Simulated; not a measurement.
Born–Oppenheimer molecular dynamics of CO + ClH3Si (7 atoms, charge 0, multiplicity 1). It starts from a relaxed structure.

Computed with RKS BLYP-D4/6-31G* in the program.

```yaml
ensemble: NVT, Nosé–Hoover chain
time_step: 0.5 fs
steps_asked: 150
set_temperature: 300 K
thermostat: time constant 50 fs, chain length 3
seed: 637795
```

First frame:

```xyz
7
Properties=species:S:1:pos:R:3
C 0.088 -0.295 -2.303
O 0.608 0.032 -3.275
Si -0.239 -0.034 1.149
Cl 1.272 1.270 0.495
H -0.345 0.110 2.631
H 0.140 -1.431 0.798
H -1.525 0.349 0.505
```

(1) How far do the bonds stretch over the last three quarters of this one trajectory? (Pairs bonded in most of those frames.)

## Answers

(1) 
```
   bond  mean (Å)  spread (Å)  shortest  longest
  C1–O2     1.150       0.006      1.14     1.16
Si3–Cl4     2.102       0.011      2.09     2.12
 Si3–H5     1.494       0.018      1.47     1.52
 Si3–H6     1.500       0.078      1.38     1.62
 Si3–H7     1.495       0.027      1.45     1.54
```

Mean temperature of the second half: 190 K. The conserved energy stayed within 0.25 meV per atom of its start (net change 0.023 meV per atom), so the integration is sound. The mean temperature of the second half is 37 % below the set value. A run of 0.075 ps of so small a system gives no equilibrium averages.

Time of the run: 3.2 min on 1 thread of Arm Neoverse V1, on a shared host, peak memory 0.095 GiB.
